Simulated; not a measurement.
Q: Neutral flerovium, configuration [Rn] 5f14 6d10 7s2 7p1 7d1 (a chosen configuration; the ground configuration is not known). Method: Dirac Kohn-Sham, LDA (Slater exchange, Perdew-Wang correlation), spin-unpolarised, spherical densities, finite nucleus; open shells are shared between the two j in proportion to 2j + 1; Fermi nuclear charge, rms radius 6.1 fm (estimated from 0.836 A^(1/3) + 0.57 fm); computed with a radial shooting solver on a logarithmic mesh with Libxc functionals. Some entries of the table are withheld. Estimate them.

orbital,occ.,eigenvalue (hartree),<r^2> (bohr^2)
1s1/2,2,-7378.567,0.0001324
2s1/2,2,-1512.606,0.001871
2p1/2,2,-1478.064,0.001188
2p3/2,4,-1037.082,0.002335
3s1/2,2,-407.0667,(1)
3p1/2,2,-389.2535,0.01078
3p3/2,4,-282.3249,0.01675
3d3/2,4,-253.4491,0.01223
3d5/2,6,-235.5989,0.01373
4s1/2,2,-117.3826,0.05592
4p1/2,2,-108.4646,0.05394
4p3/2,4,-77.81773,0.07790
4d3/2,4,-63.72751,0.07365
4d5/2,6,-58.87780,0.08038
4f5/2,6,-40.39719,0.06834
4f7/2,8,-38.96151,0.07127
5s1/2,2,-31.13772,0.2146
5p1/2,2,-27.07688,0.2212
5p3/2,4,-18.15036,0.3158
5d3/2,4,-12.18503,0.3533
5d5/2,6,-10.93850,0.3860
6s1/2,2,-6.06265,0.8741
6p1/2,2,-4.55445,0.9863
5f5/2,6,-3.86109,0.5155
5f7/2,8,-3.58962,0.5404
6p3/2,4,-2.61343,1.522
6d3/2,4,-0.87127,2.510
6d5/2,6,-0.71012,2.908
7s1/2,2,-0.70467,5.163
7p1/2,0.333333,(2),(3)
7p3/2,0.666667,(4),(5)
7d3/2,0.4,-0.02784,89.81
7d5/2,0.6,-0.02601,98.44

A: 
(1) 3s1/2 <r^2> (bohr^2): 0.01243
(2) 7p1/2 eigenvalue (hartree): -0.37675
(3) 7p1/2 <r^2> (bohr^2): 7.562
(4) 7p3/2 eigenvalue (hartree): -0.19681
(5) 7p3/2 <r^2> (bohr^2): 14.29

Time and hardware: the calculation behind this took 0.24 s of wall time on one thread (processor not recorded).
